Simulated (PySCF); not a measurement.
Isomers of C5H10O3. Level of theory: TDDFT PBE0/def2-SVPD, vertical, gas phase, core orbitals frozen in the response (PySCF 2.14.0, density-fitted response routines). Geometries: GFN2-xTB; one conformer of each isolated species. Triplets are in the Tamm–Dancoff approximation.

Task: Rank by computed lowest singlet excitation energy, highest first.
A. `CO[C@@H]1OC[C@@H](C)O1`
B. `COCOCC(C)=O`
C. `OCC1COCOC1`
D. `CCC1OCOCO1`

Result: D (7.80 eV), A (7.25 eV), C (7.02 eV), B (4.39 eV).

```json
{"SMILES": "CCC1OCOCO1", "S1 (eV)": "7.80", "α (au)": "71.5", "LUMO (eV)": "0.79", "T1 (eV)": "7.47", "HOMO (eV)": "-8.08", "S1 mainly": "H→L (91%)"}
{"SMILES": "CO[C@@H]1OC[C@@H](C)O1", "S1 (eV)": "7.25", "α (au)": "71.4", "LUMO (eV)": "0.72", "T1 (eV)": "7.14", "HOMO (eV)": "-7.64", "S1 mainly": "H→L (94%)"}
{"SMILES": "OCC1COCOC1", "S1 (eV)": "7.02", "α (au)": "71.1", "LUMO (eV)": "0.40", "T1 (eV)": "6.73", "HOMO (eV)": "-7.79", "S1 mainly": "H-2→L (51%)"}
{"SMILES": "COCOCC(C)=O", "S1 (eV)": "4.39", "α (au)": "73.8", "LUMO (eV)": "-0.73", "T1 (eV)": "3.82", "HOMO (eV)": "-7.41", "S1 mainly": "H→L (98%)"}
```

H and L stand for HOMO and LUMO.

- `CCC1OCOCO1`: Löwdin shares by element: HOMO oxygen 59%, carbon 7% or more (atoms not listed hold the other 34%); LUMO carbon 28% or more, hydrogen 11% or more (atoms not listed hold the other 61%).
- `CO[C@@H]1OC[C@@H](C)O1`: Löwdin shares by element: HOMO oxygen 71%, carbon 4% or more (atoms not listed hold the other 25%); LUMO carbon 33% or more, hydrogen 8% or more (atoms not listed hold the other 59%).
- `OCC1COCOC1`: Löwdin shares by element: HOMO oxygen 62% or more, carbon 20% or more (atoms not listed hold the other 18%); LUMO hydrogen 30% or more, oxygen 27% or more, carbon 11% or more (atoms not listed hold the other 32%).
- `COCOCC(C)=O`: S1 has the pattern of n→π* at C=O.

Timing: 4 timed runs behind this (TDDFT PBE0/def2-SVPD; inputs of 18 atoms) took 37 s to 1.8 min of wall time each, on one thread of various AMD EPYC, Arm Neoverse and Intel Xeon processors (where recorded). Some hosts were shared, so the times are rough.
